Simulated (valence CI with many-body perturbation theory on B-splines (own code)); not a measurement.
## E1 line list for Pa⁷⁸⁺

Level of theory: valence CI with perturbative core correlation (CI+MBPT): three valence electrons over a frozen Dirac-Fock core [Ne], a basis of 11 s, 11 p, 10 d, 8 f, 5 g, 2 h functions for each j, with the one-electron correlation potential Σ1, the two-electron term Σ2, the three-electron term Σ3, Breit, model QED; selected CI, second order for the rest, scaled by the run's own slope (own B-spline code, finite nucleus).

The last digits are not significant, and no measured levels were compared; by estimate large intervals hold to a few tenths of a per cent, small ones and those within an open d or f shell to about a per cent.

Lines 101 to 150 of 579 in falling wavelength, among levels below 44518 × 10³ cm⁻¹, chosen from the strongest by gf and those to the six lowest levels. Wavelengths and rates use the calculated energies. Electric multipoles are in the length gauge, E1 and E2 with the static RPA response of the core. Weak lines are less certain than strong ones. Lines between different terms over intervals too small for the method are left out, as are lines whose strength nearly cancels. The highest levels of a list are the least certain.

Levels are named by their leading jj configuration (3d3/2^4 stands for four electrons in 3d with j = 3/2), which in mixed levels can hold well under half, so a name can repeat and another be missing. Letters in brackets count levels of one name in rising energy.

| λ vac (nm) | Upper | Lower | A (s⁻¹) | log gf | Branch % |
| --- | --- | --- | --- | --- | --- |
| 2.521 | (3d3/2^2 3d5/2) J=3/2 | (3p3/2 3d3/2^2) J=1/2 | 2.52e+11 | -1.02 | 1.1 |
| 2.521 | (3p1/2 3d5/2^2) J=9/2 | (3p1/2 3p3/2 3d5/2) J=7/2 [b] | 5.89e+11 | -0.25 | 46.8 |
| 2.521 | (3d3/2 3d5/2^2) J=7/2 [b] | (3p3/2 3d3/2 3d5/2) J=9/2 [b] | 1.94e+11 | -0.83 | 1.7 |
| 2.519 | (3p3/2 3d5/2^2) J=5/2 [a] | (3p3/2^2 3d5/2) J=7/2 | 3.16e+11 | -0.74 | 2.3 |
| 2.519 | (3s 3d5/2^2) J=9/2 | (3s 3p3/2 3d5/2) J=7/2 [a] | 8.22e+11 | -0.11 | 47.4 |
| 2.512 | (3p1/2 3d3/2 3d5/2) J=5/2 [a] | (3p1/2 3p3/2 3d3/2) J=3/2 [a] | 3.83e+11 | -0.66 | 27.8 |
| 2.511 | (3d3/2^2 3d5/2) J=5/2 [a] | (3p3/2 3d3/2^2) J=3/2 [a] | 4.36e+11 | -0.61 | 2.0 |
| 2.510 | (3s 3d5/2^2) J=3/2 | (3s 3p3/2 3d5/2) J=1/2 | 4.21e+11 | -0.80 | 16.6 |
| 2.508 | (3d3/2^2 3d5/2) J=9/2 | (3p3/2 3d3/2^2) J=7/2 | 7.61e+11 | -0.14 | 3.8 |
| 2.508 | (3p3/2 3d5/2^2) J=7/2 [a] | (3p3/2^2 3d5/2) J=9/2 | 1.91e+11 | -0.84 | 1.4 |
| 2.507 | (3p3/2 3d5/2^2) J=7/2 [a] | (3p3/2^2 3d5/2) J=7/2 | 2.35e+11 | -0.75 | 1.8 |
| 2.502 | (3s 3p3/2 3d5/2) J=1/2 | (3s 3p3/2^2) J=1/2 | 9.02e+11 | -0.77 | 48.1 |
| 2.500 | (3s 3d5/2^2) J=7/2 | (3s 3p3/2 3d5/2) J=7/2 [b] | 4.15e+11 | -0.51 | 18.4 |
| 2.498 | (3d5/2^3) J=5/2 | (3p3/2 3d5/2^2) J=7/2 [b] | 3.63e+11 | -0.69 | 13.6 |
| 2.497 | (3p3/2 3d3/2 3d5/2) J=5/2 [d] | (3p3/2^2 3d3/2) J=3/2 [b] | 8.18e+11 | -0.34 | 3.3 |
| 2.495 | (3d3/2 3d5/2^2) J=7/2 [b] | (3p3/2 3d3/2 3d5/2) J=5/2 [c] | 2.13e+11 | -0.80 | 1.9 |
| 2.495 | (3d3/2^2 3d5/2) J=7/2 | (3p3/2 3d3/2^2) J=7/2 | 1.87e+11 | -0.85 | 0.9 |
| 2.494 | (3s 3p1/2 3d5/2) J=5/2 [b] | (3s 3p1/2 3p3/2) J=3/2 [b] | 4.60e+11 | -0.59 | 62.1 |
| 2.492 | (3d3/2^2 3d5/2) J=7/2 | (3p3/2 3d3/2^2) J=5/2 | 5.99e+11 | -0.35 | 2.9 |
| 2.491 | (3p1/2 3d3/2 3d5/2) J=9/2 | (3p1/2 3p3/2 3d3/2) J=7/2 | 6.22e+11 | -0.24 | 84.1 |
| 2.488 | (3p1/2 3d3/2 3d5/2) J=3/2 [a] | (3p1/2 3p3/2 3d3/2) J=1/2 [a] | 2.51e+11 | -1.03 | 22.9 |
| 2.488 | (3p3/2 3d5/2^2) J=9/2 | (3p3/2^2 3d5/2) J=9/2 | 8.08e+11 | -0.13 | 5.8 |
| 2.486 | (3p3/2 3d5/2^2) J=9/2 | (3p3/2^2 3d5/2) J=7/2 | 5.11e+11 | -0.32 | 3.7 |
| 2.486 | (3s 3p3/2 3d5/2) J=5/2 [a] | (3s 3p3/2^2) J=5/2 | 6.03e+11 | -0.47 | 17.5 |
| 2.486 | (3d5/2^3) J=9/2 | (3p3/2 3d5/2^2) J=9/2 | 9.43e+11 | -0.06 | 43.6 |
| 2.483 | (3d3/2 3d5/2^2) J=5/2 [b] | (3p3/2 3d3/2 3d5/2) J=5/2 [c] | 3.06e+11 | -0.77 | 2.6 |
| 2.482 | (3p1/2 3p3/2 3d5/2) J=3/2 [b] | (3s 3p3/2 3d3/2) J=1/2 [b] | 2.70e+11 | -1.00 | 2.5 |
| 2.481 | (3p3/2 3d3/2 3d5/2) J=7/2 [c] | (3p3/2^2 3d3/2) J=5/2 | 1.17e+12 | -0.06 | 4.9 |
| 2.481 | (3d3/2^2 3d5/2) J=5/2 [b] | (3p3/2 3d3/2^2) J=3/2 [b] | 7.64e+11 | -0.37 | 3.5 |
| 2.480 | (3d3/2^2 3d5/2) J=1/2 | (3p3/2 3d3/2^2) J=1/2 | 6.26e+11 | -0.94 | 2.8 |
| 2.478 | (3p3/2^2 3d5/2) J=3/2 | (3p3/2^3) J=3/2 | 1.12e+12 | -0.39 | 3.9 |
| 2.477 | (3s 3d3/2 3d5/2) J=3/2 [b] | (3s 3p3/2 3d3/2) J=3/2 [b] | 3.98e+11 | -0.83 | 1.9 |
| 2.477 | (3p1/2 3p3/2 3d5/2) J=5/2 [a] | (3p1/2 3p3/2^2) J=5/2 | 3.88e+11 | -0.67 | 5.5 |
| 2.476 | (3d3/2 3d5/2^2) J=3/2 [b] | (3p3/2 3d3/2 3d5/2) J=1/2 [b] | 4.86e+11 | -0.75 | 4.1 |
| 2.476 | (3d5/2^3) J=3/2 | (3p3/2 3d5/2^2) J=1/2 | 5.95e+11 | -0.66 | 23.4 |
| 2.475 | (3s 3d3/2 3d5/2) J=7/2 [a] | (3s 3p3/2 3d3/2) J=5/2 [a] | 8.00e+11 | -0.23 | 4.9 |
| 2.475 | (3p1/2 3d3/2 3d5/2) J=7/2 [a] | (3p1/2 3p3/2 3d3/2) J=5/2 [a] | 4.71e+11 | -0.46 | 57.9 |
| 2.474 | (3d3/2 3d5/2^2) J=5/2 [b] | (3p3/2 3d3/2 3d5/2) J=7/2 [c] | 2.81e+11 | -0.81 | 2.4 |
| 2.472 | (3p3/2 3d5/2^2) J=5/2 [b] | (3p3/2^2 3d5/2) J=5/2 [a] | 7.75e+11 | -0.37 | 5.0 |
| 2.472 | (3s 3p1/2 3d5/2) J=3/2 | (3s 3p1/2 3p3/2) J=3/2 [b] | 1.58e+11 | -1.24 | 9.5 |
| 2.472 | (3p3/2 3d5/2^2) J=1/2 | (3p3/2^2 3d5/2) J=1/2 | 1.51e+12 | -0.56 | 10.1 |
| 2.472 | (3p3/2 3d3/2 3d5/2) J=5/2 [c] | (3p3/2^2 3d3/2) J=5/2 | 5.97e+11 | -0.48 | 2.4 |
| 2.471 | (3p3/2 3d5/2^2) J=3/2 [a] | (3p3/2^2 3d5/2) J=5/2 [a] | 8.21e+11 | -0.52 | 5.7 |
| 2.468 | (3p1/2 3d3/2 3d5/2) J=3/2 [a] | (3p1/2 3p3/2 3d3/2) J=3/2 [a] | 4.49e+11 | -0.79 | 40.9 |
| 2.468 | (3p3/2 3d3/2 3d5/2) J=1/2 [b] | (3p3/2^2 3d3/2) J=3/2 [b] | 9.38e+11 | -0.77 | 3.8 |
| 2.467 | (3d3/2^2 3d5/2) J=3/2 | (3p3/2 3d3/2^2) J=3/2 [a] | 4.39e+11 | -0.80 | 2.0 |
| 2.467 | (3s 3d5/2^2) J=1/2 | (3s 3p3/2 3d5/2) J=3/2 [b] | 1.06e+12 | -0.71 | 42.2 |
| 2.467 | (3p1/2 3d3/2 3d5/2) J=1/2 | (3p1/2 3p3/2 3d3/2) J=1/2 [a] | 6.70e+11 | -0.91 | 69.0 |
| 2.465 | (3p1/2^2 3d5/2) J=5/2 | (3p1/2^2 3p3/2) J=3/2 | 4.01e+11 | -0.66 | 47.9 |
| 2.464 | (3p3/2 3d5/2^2) J=3/2 [b] | (3p3/2^2 3d5/2) J=5/2 [b] | 6.92e+11 | -0.60 | 4.4 |

Cost: the run behind this took 64 s of wall time on one thread of Arm Neoverse V1. The host was shared with other jobs.
